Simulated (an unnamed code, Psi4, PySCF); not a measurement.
Relaxed torsion scan: SMILES C(C(F)(F)F)[SiH2][Si](F)(F)F (C2H4F6Si2). Scanned: dihedral C2–C5–Si6–Si7; all other coordinates were relaxed at B3LYP-D3(BJ)/def2-SVP. Points at φ and −φ are mirror images. Heavy atoms are numbered in the order of the SMILES FC(F)(F)C[SiH2][Si](F)(F)F, hydrogens after them in the order of the atoms that carry them; the mirror image has the same energies with the sign of each dihedral reversed.

- PBE-D3(BJ)/def2-TZVP // B3LYP-D3(BJ)/def2-SVP (Psi4)
- RMP2/3-21G = PySCF 2.14.0 with restricted MP2 (frozen core)/3-21G // B3LYP-D3(BJ)/def2-SVP
- CCSD(T)/cc-pVDZ = CCSD(T) on RHF/cc-pVDZ, frozen core // B3LYP-D3(BJ)/def2-SVP run with the unnamed code

Energies relative to the lowest point of each profile, in kJ/mol:

```csv
φ / °,PBE-D3(BJ)/def2-TZVP,RMP2/3-21G
-165,0.0,10.1
-135,5.5,11.7
-105,4.2,10.3
-75,0.8,2.4
-45,0.1,0.0
-15,4.3,7.2
15,4.3,7.2
45,0.1,0.0
75,0.8,2.4
105,4.2,10.3
135,5.5,11.7
165,0.0,10.1
```

Question: What does CCSD(T)/cc-pVDZ give at the same points?

Answer: -165: 2.9; -135: 8.0; -105: 6.6; -75: 0.9; -45: 0.0; -15: 4.9; 15: 4.9; 45: 0.0; 75: 0.9; 105: 6.6; 135: 8.0; 165: 2.9 (kJ/mol).
